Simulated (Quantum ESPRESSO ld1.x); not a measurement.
Species: No52+. Configuration: [Kr] 4d10 4f3 7p1 (not the ground configuration). Method: scalar-relativistic Kohn-Sham, LDA (Slater exchange, Perdew-Zunger correlation), spin-unpolarised, spherical densities, point nucleus; computed with ld1.x of Quantum ESPRESSO 7.5.

Normalised radial functions P(r) = r R(r), r in bohr:

r	4s	7p
0.00114	0.4695	0.0080
0.001728	0.5691	0.0153
0.00264	0.6576	0.0291
0.004002	0.6943	0.0541
0.006067	0.6196	0.0974
0.00927	0.3483	0.1678
0.01405	-0.1511	0.2600
0.0213	-0.7537	0.3387
0.03255	-1.0060	0.3015
0.04934	-0.2919	0.0255
0.0754	1.1222	-0.3877
0.1143	1.1670	-0.3170
0.1733	-1.0888	0.4373
0.2647	-2.3430	0.2251
0.4013	-1.0128	-0.7266
0.6084	-0.1013	0.7367
0.9296	-0.0012	-0.4495
1.409	0.0000	-0.9765
2.153	0.0000	-0.0505
3.264	0.0000	-0.0001

4s: eigenvalue -4378.6 eV, 3 radial nodes at r = 0.0126, 0.0541, 0.146 bohr, <r> = 0.258 bohr, 90 % of the charge inside 0.366 bohr. 7p: eigenvalue -975.38 eV, 5 radial nodes at r = 0.0507, 0.138, 0.285, 0.512, 0.865 bohr, <r> = 1.09 bohr, 90 % of the charge inside 1.48 bohr.

Time and hardware: the calculation behind this took 1.4 s on one thread (processor not recorded).
